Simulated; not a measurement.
The numbers below are computed, except where a source is named.
Pu89+, configuration [He] 2s2 2p1.

Level of theory: non-relativistic Kohn-Sham, LB94 model potential, spin-polarised, spherical densities, point nucleus; open shells are filled with parallel spins first (spin-orbit coupling, left out, can overturn this in heavy ions); relativity is left out, which matters for an element this heavy (a radial shooting solver on a logarithmic mesh with Libxc functionals).

Energy parts (hartree):
| part | energy |
|---|---|
| kinetic | 11932.2698 |
| electron-nucleus | -24080.0647 |
| Hartree | 304.9302 |
(The LB94 potential has no energy functional, so no total or exchange-correlation energy is given.)

Orbitals (lengths in bohr, moments of r in powers of bohr; r(90%) holds 90 % of the orbital's charge):
| orbital | occ. | eigenvalue (hartree) | r(90%) | <r^4> |
|---|---|---|---|---|
| 1s down | 1 | -4290.738 | 0.0285 | 2.950e-07 |
| 1s up | 1 | -4290.253 | 0.0285 | 2.953e-07 |
| 2s up | 1 | -1039.964 | 0.0991 | 0.00004002 |
| 2s down | 1 | -1037.839 | 0.0992 | 0.00004017 |
| 2p up | 1 | -1031.196 | 0.0873 | 0.00002394 |
| 2p down | 0 | -1029.225 | 0.0874 | 0.00002399 |

The highest occupied level is 2p up at -28060 eV. The spin density at the nucleus is 47.61 e/bohr^3 (1s -12.17, 2s 59.79). Summed over all electrons, <r^2> = 0.01415 bohr^2, which gives a Langevin (diamagnetic) susceptibility term of -0.0112 x 10^-6 cm^3/mol. Spin moment in Bohr magnetons: 1. The electron density at the nucleus is 5.873e+05 e/bohr^3.

The run behind this took 0.11 s (wall time) on one thread (processor not recorded).
